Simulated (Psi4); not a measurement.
The aim was a calculation of C$_{4}$H$_{7}$ (SMILES [CH-]1CCC1), charge -1, singlet, at a GFN2-xTB geometry (a gas-phase anion, which may not be bound at this level) with BLYP/STO-3G (Psi4 1.11).

Psi4 was given this input:
```
memory 2 GB

molecule {
-1 1
C 
C  1 2.144234
C  2 1.529045 1 46.382374
C  2 1.529045 3 89.614809 1 18.828418
H  1 1.131069 3 110.678730 2 -129.861089
H  2 1.095029 4 112.192323 1 95.075420
H  2 1.102799 6 107.934915 3 130.438038
H  3 1.115100 2 110.884806 6 144.986134
H  3 1.105835 8 106.173210 2 126.014307
H  4 1.115100 2 110.884806 6 -144.986134
H  4 1.105835 10 106.173211 2 -126.014306
}

set {
  basis sto-3g
  docc [17, 1]
}

energy('blyp')
print_variables()
```

The log (banner, timings and long lists left out):

```
   => Loading Basis Set <=

    Name: STO-3G
    Role: ORBITAL
    Keyword: BASIS

Traceback (most recent call last):
  File "psi4", line 375, in <module>
  File "<string>", line 32, in <module>
  File "site-packages/psi4/driver/driver.py", line 533, in energy
  File "site-packages/psi4/driver/procrouting/proc.py", line 2760, in run_scf
  File "site-packages/psi4/driver/procrouting/proc.py", line 1939, in scf_helper
  File "site-packages/psi4/driver/procrouting/proc.py", line 1438, in scf_wavefunction_factory

RuntimeError:
Fatal Error: Input DOCC array has the wrong dimensions
The most recent 5 function calls were:

psi::PsiException::PsiException(std::__cxx11::basic_string<char, std::char_traits<char>, std::allocator<char> >, char const*, int)

Printing out the relevant lines from the Psithon --> Python processed input file:
    H  4 1.105835 10 106.173211 2 -126.014306
    """)
    core.IO.set_default_namespace("")
    core.set_global_option("BASIS", "sto-3g")
    core.set_global_option("DOCC", [17, 1])
--> energy('blyp')
    print_variables()

!----------------------------------------------------------------------------------!
!                                                                                  !
! Fatal Error: Input DOCC array has the wrong dimensions                           !
! The most recent 5 function calls were:                                           !
! psi::PsiException::PsiException(std::__cxx11::basic_string<char,                 !
!     std::char_traits<char>, std::allocator<char> >, char const*, int)            !
!                                                                                  !
!----------------------------------------------------------------------------------!
```

Problem. Diagnose this run.

Solution. docc doesn't fit the electrons and irreps. The program stops before any SCF cycle: `Fatal Error: Input DOCC array has the wrong dimensions`. Mend: drop docc.
```diff
   basis sto-3g
-  docc [17, 1]
 }
```
The mended run converges to -154.37735 Eh.
